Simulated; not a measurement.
`[SH][SnH]([Cl])[Cl]` + `C[BH][InH2]` → `[SH][SnH2][Cl]` + `C[B](Cl)[InH2]`  (redistribution)

Computed with an electronic-structure code on PBE0-D4/def2-TZVP structures; ΔE is electronic, products minus reactants. CCSD(T)/CBS adds triple-zeta CCSD(T) − MP2 to the extrapolated MP2 energy (def2 sets, frozen cores). DFT in def2-TZVPP. B3LYP here is the variant with VWN-RPA as its local correlation; programs differ in this. HSE06 is defined as in plane-wave codes. def2 core potentials past Kr. For In, Sn outer-core shells are correlated without core-valence functions, which leaves a few kJ/mol of doubt a bond. One conformer a species, not always the lowest.

`[SH][SnH]([Cl])[Cl]`:

```xyz
6

S     1.455    1.240   -0.357
Sn   -0.158   -0.470   -0.015
Cl   -2.207    0.516    0.425
Cl   -0.310   -1.589   -2.029
H     1.069    1.894    0.753
H     0.151   -1.590    1.223
```

`C[BH][InH2]`:

Z-matrix (Å, degrees):
```
C
B 1 1.555
H 1 1.105 2 103.3
H 1 1.094 2 113.5 3 -113.0
H 1 1.090 2 117.5 3 117.1
In 2 2.248 1 126.0 3 -99.5
H 2 1.203 1 116.7 3 76.8
H 6 1.736 2 123.3 1 -94.7
H 6 1.736 2 123.8 1 86.2
```

`[SH][SnH2][Cl]`:

```xyz
6

S    -1.001   -1.128    1.178
Sn    0.359   -0.027   -0.443
Cl    1.638    1.606    0.623
H    -1.849   -0.091    1.284
H    -0.590    0.813   -1.574
H     1.443   -1.174   -1.068
```

`C[B](Cl)[InH2]`:

Z-matrix (Å, degrees):
```
C
B 1 1.555
H 1 1.093 2 114.1
H 1 1.100 2 106.4 3 118.2
H 1 1.093 2 113.0 3 -126.4
Cl 2 1.768 1 117.8 3 -19.3
In 2 2.263 1 127.3 3 163.3
H 7 1.732 2 122.6 1 88.2
H 7 1.732 2 122.3 1 -93.9
```

**Question.** Is it downhill or uphill in electronic energy at CCSD(T)/CBS, and by how much? (Estimate.)

**Answer.** The calculation gave: Downhill: ΔE = -14.5 kJ/mol.

**Question.** What do these levels give: LDA (SPW92), r2SCAN-D4, B3LYP-D4, HSE06-D4, RPA@PBE/def2-TZVPP, HF/def2-SVP? (Best estimate.)

**Answer.** The calculation gave: LDA (SPW92) -32.7, r2SCAN-D4 -17.5, B3LYP-D4 -13.6, HSE06-D4 -19.1, RPA@PBE/def2-TZVPP -22.1, HF/def2-SVP -14.1 kJ/mol.

**Question.** What do rigid-rotor, harmonic-oscillator terms from PBE0-D4/def2-TZVP frequencies (298.15 K, 1 bar) make of the CCSD(T)/CBS value? (Estimate.)

**Answer.** The calculation gave: ΔZPE = -1.8 kJ/mol, ΔH = -17.4 kJ/mol, ΔS = -5 J/(mol·K), ΔG = -15.9 kJ/mol. Modes under 50 cm⁻¹ make the entropy rough.

Largest T1 diagnostic among the species: 0.014.

Leaving LDA and LC-ωPBE aside and taking each functional with its dispersion term where it has one, the values, not all of them listed here, spread over 10.1 kJ/mol, from PBE-D4 to BHLYP-D4. LDA lies −11.6 kJ/mol from PBE without D4. In def2-TZVPP, CCSD(T) changes the Hartree–Fock value by −16.4 kJ/mol (the triples alone add −2.3 kJ/mol) and MP2 changes it by −15.7 kJ/mol. At CCSD(T), def2-SVP lies −16.4 kJ/mol from the extrapolated value and def2-TZVPP −6.8 kJ/mol.

Wall-clock times of runs on species here (6 to 9 atoms): PBE-D4/def2-TZVPP single point (4 runs), 2.1 to 6.5 s each on 2 threads; PBE0-D4/def2-TZVPP single point (4 runs), 2.3 to 12 s each on 2 threads; BHLYP-D4/def2-TZVPP single point (4 runs), 2.5 to 7.5 s each on 2 threads; r2SCAN-D4/def2-TZVPP single point (4 runs), 3.5 to 10 s each on 2 threads; CCSD(T)/def2-TZVPP single point (4 runs), 6 to 62 s each on 2 threads, plus one NVIDIA H100 GPU for 2 of the runs; PBE0-D4/def2-TZVP vibrational analysis (4 runs), 50 to 99 s each on 2 threads, plus one NVIDIA H100 GPU for 2 of the runs. They ran on AMD EPYC 7R13 or Arm Neoverse V2 (where recorded). Some hosts and some GPUs were shared, and the program was a development build.
